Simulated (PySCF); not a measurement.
Relativistic effects on the NMR shieldings of `[O+]#[C-]->[Au][F]`, CAuFO

Geometry (Å), atoms numbered from 1 in this order:
```xyz
4

Au    0.0400   -0.0219   -0.7425
C    -0.0091   -0.0222    1.1167
O    -0.0380   -0.0243    2.2492
F     0.0903   -0.0221   -2.6539
```

[PySCF 2.14.0: GIAO shieldings; PBE0/pcJ-1 (dyall-v2z on Au), gas phase, Gaussian nuclear model, PBE0-D3(BJ)/def2-SVP geometry]

Isotropic shieldings, non-relativistic:
```json
{"atoms": "Au1", "σ (ppm)": "6592"}
{"atoms": "F4", "σ (ppm)": "393.3"}
{"atoms": "O3", "σ (ppm)": "-50.1"}
{"atoms": "C2", "σ (ppm)": "6.6"}
```

(1) How do these values change with scalar relativity and with spin–orbit coupling?

(2) How much does spin–orbit coupling lower the total energy, and what happens to the HOMO–LUMO gap?

Results:

(1) 
```json
{"atoms": "Au1", "place against the nearest atom past Zn": "itself", "scalar change": "-21", "spin change": "+4932", "σ, full (ppm)": "11503"}
{"atoms": "F4", "place against the nearest atom past Zn": "bonded", "scalar change": "-31.9", "spin change": "+4.5", "σ, full (ppm)": "365.9"}
{"atoms": "O3", "place against the nearest atom past Zn": "2 bonds away", "scalar change": "+31.6", "spin change": "-1.1", "σ, full (ppm)": "-19.6"}
{"atoms": "C2", "place against the nearest atom past Zn": "bonded", "scalar change": "+3.2", "spin change": "+1.5", "σ, full (ppm)": "11.2"}
```

Scalar change: spin-free X2C less non-relativistic. Spin change: spin–orbit X2C less spin-free X2C; at a heavy nucleus it also holds the spin-dependent field terms, which shield all compounds of the element alike (a few ppm at F already). At C2 (bonded): shielded by 1.5 ppm, so its chemical shift falls against a spin-free estimate.

(2) With screened-nuclear spin–orbit coupling the energy falls by 516.1 eV, nearly all of it in the cores of the heavy atoms; the gap goes from 6.74 to 6.44 eV.

Cost: 3 timed runs behind this (PBE0/pcJ-1 Au:dyall-v2z NMR shielding; inputs of 4 atoms) needed 45 s to 2.8 min of wall time each, on one thread of Intel Xeon Platinum 8375C. The hosts were shared with other jobs, which can slow a run.
